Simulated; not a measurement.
Reaction (ligand exchange at the Si–N bond): `CCN[SiH2]Cl` + HI → `Cl[SiH2]I` + `CCN`

Calculated with an electronic-structure code (gas phase, PBE0-D4/def2-TZVP geometries, no zero-point term in ΔE). CCSD(T)/CBS adds triple-zeta CCSD(T) − MP2 to the extrapolated MP2 energy (def2 sets, frozen cores). DFT in def2-TZVPP. B3LYP here is the variant with VWN-RPA as its local correlation; programs differ in this. HSE06 is defined as in plane-wave codes. def2 core potentials past Kr. For I outer-core shells are correlated without core-valence functions, which leaves a few kJ/mol of doubt a bond. Each species was taken in one conformer, which may not be the lowest.

```json
{"level": "ωB97X-V", "ΔE (kcal/mol)": "-2.7", "difference from CCSD(T)/CBS": "1.1"}
{"level": "r2SCAN", "ΔE (kcal/mol)": "-4.0", "difference from CCSD(T)/CBS": "-0.2"}
{"level": "PBE0", "ΔE (kcal/mol)": "-5.2", "difference from CCSD(T)/CBS": "-1.4"}
{"level": "B3LYP", "ΔE (kcal/mol)": "-3.3", "difference from CCSD(T)/CBS": "0.5"}
{"level": "HSE06", "ΔE (kcal/mol)": "-5.3", "difference from CCSD(T)/CBS": "-1.5"}
{"level": "CCSD/def2-SVP", "ΔE (kcal/mol)": "-0.7", "difference from CCSD(T)/CBS": "3.1"}
{"level": "HF/def2-TZVPP", "ΔE (kcal/mol)": "-3.1", "difference from CCSD(T)/CBS": "0.7"}
{"level": "SCS-MP2/def2-TZVPP", "ΔE (kcal/mol)": "-2.5", "difference from CCSD(T)/CBS": "1.3"}
{"level": "HF/CBS(def2)", "ΔE (kcal/mol)": "-3.0", "difference from CCSD(T)/CBS": "0.8"}
{"level": "CCSD/CBS(def2)", "ΔE (kcal/mol)": "-3.7", "difference from CCSD(T)/CBS": "0.1"}
{"level": "CCSD(T)/CBS", "ΔE (kcal/mol)": "-3.8", "difference from CCSD(T)/CBS": "0"}
```

Largest T1 diagnostic among the species: 0.010.

From BLYP to BHLYP (50 % exact exchange), in def2-TZVPP and without D4, ΔE moves by +0.8 kcal/mol. Leaving LDA and LC-ωPBE aside and taking each functional with its dispersion term where it has one, the values, not all of them listed here, spread over 3.7 kcal/mol, from HSE06-D4 to CAM-B3LYP-D4. LDA lies +3.2 kcal/mol from PBE without D4. At CCSD(T), def2-SVP lies +3.2 kcal/mol from the extrapolated value and def2-TZVPP +1.9 kcal/mol.

CCSD(T)/CBS has its own doubt, a few kJ/mol and more with outer-core shells, so smaller differences from it don't rank the levels.

Wall times of runs on species here (2 to 13 atoms): CCSD(T)/def2-SVP single point (4 runs), 0.35 to 4.4 s each on 2 to 4 threads; HSE06-D4/def2-TZVPP single point, 1.6 s on 2 threads; CAM-B3LYP-D4/def2-TZVPP single point (4 runs), 0.45 to 4.4 s each on 2 to 4 threads; wB97X-V/def2-TZVPP single point (4 runs), 0.9 to 7.5 s each on 2 to 4 threads; PBE0-D4/def2-TZVP relaxation (4 runs), 2 to 38 s each on 2 to 4 threads; PBE0-D4/def2-TZVP vibrational analysis (4 runs), 3.6 s to 3 min each on 2 to 4 threads. The processor was Intel Xeon at 2.8 GHz (where recorded). Some hosts were shared, so the times are rough. The program was a development build.
